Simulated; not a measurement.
`ClB(Cl)B(Cl)Cl` + `C[SeH]` → `ClB(Cl)[SeH]` + `CB(Cl)Cl` at 700 K and 1 bar (redistribution).

Computed with an electronic-structure code on PBE0-D4/def2-TZVP structures; ΔE is electronic, products minus reactants. CBS: MP2 limit from def2 TZ/QZ plus the TZ coupled-cluster correction, frozen cores. For Se outer-core shells are correlated without core-valence functions, which leaves a few kJ/mol of doubt a bond. Scalar relativity is left out up to krypton. Each species was taken in one conformer, which may not be the lowest.

| species | CCSD(T)/CBS energy (Eh) | H − E (kJ/mol) | S (J/(mol·K)) |
| --- | --- | --- | --- |
| `ClB(Cl)B(Cl)Cl` | -1888.85539 | 101.7 | 465.3 |
| `C[SeH]` | -2441.15625 | 157.6 | 325.3 |
| `ClB(Cl)[SeH]` | -3345.76079 | 90.3 | 396.5 |
| `CB(Cl)Cl` | -984.30310 | 168.0 | 399.9 |

H − E and S are ideal-gas, rigid-rotor, harmonic terms from PBE0-D4/def2-TZVP, for one conformer and one mirror image of each species. 1 Eh = 2625.50 kJ/mol, R = 8.31446 J/(mol·K).

Problem. By hand: ΔE, ΔH, ΔS and ΔG.

Solution. ΔE = (-3345.76079) + (-984.30310) − (-1888.85539) − (-2441.15625) = -0.05225 Eh = -137.2 kJ/mol. Δ(H − E) = 90.3 + 168.0 − 101.7 − 157.6 = -1.0, so ΔH = -138.2 kJ/mol. ΔS = 396.5 + 399.9 − 465.3 − 325.3 = 5.8 J/(mol·K). ΔG = -138.2 − 700 × (5.8)/1000 = -142.3 kJ/mol.

Problem. By hand: the equilibrium constant, and the temperature at which ΔG would vanish if ΔH and ΔS stayed fixed.

Solution. log₁₀ K = −ΔG/(RT ln 10) = 10.6. ΔH and −TΔS have one sign here, so there is no such temperature. One of them is within its doubt of zero, so this could turn.

The number of gas molecules stays the same, so ΔS is small and ΔH decides. A doubt of 5 kJ/mol in ΔE shifts log₁₀ K by 0.4 here. Other conformers and mirror images would add mixing entropy, several J/(mol·K) or more a flexible species. Modes under 60 cm⁻¹, often nearly free rotors, make the harmonic entropy too high. These are equilibria of isolated gas molecules and say nothing of rates. Largest T1 diagnostic: 0.013 (customary marks: 0.02 for closed shells, 0.045 for open ones).

Wall-clock times of runs on species here (5 to 7 atoms): PBE0-D4/def2-TZVP relaxation (4 runs), 9.5 s to 1.8 min each; PBE0-D4/def2-TZVP vibrational analysis (4 runs), 43 to 99 s each. They ran on 2 to 4 threads of Arm Neoverse V1 (where recorded). Some hosts were shared, so the times are rough. The program was a development build.
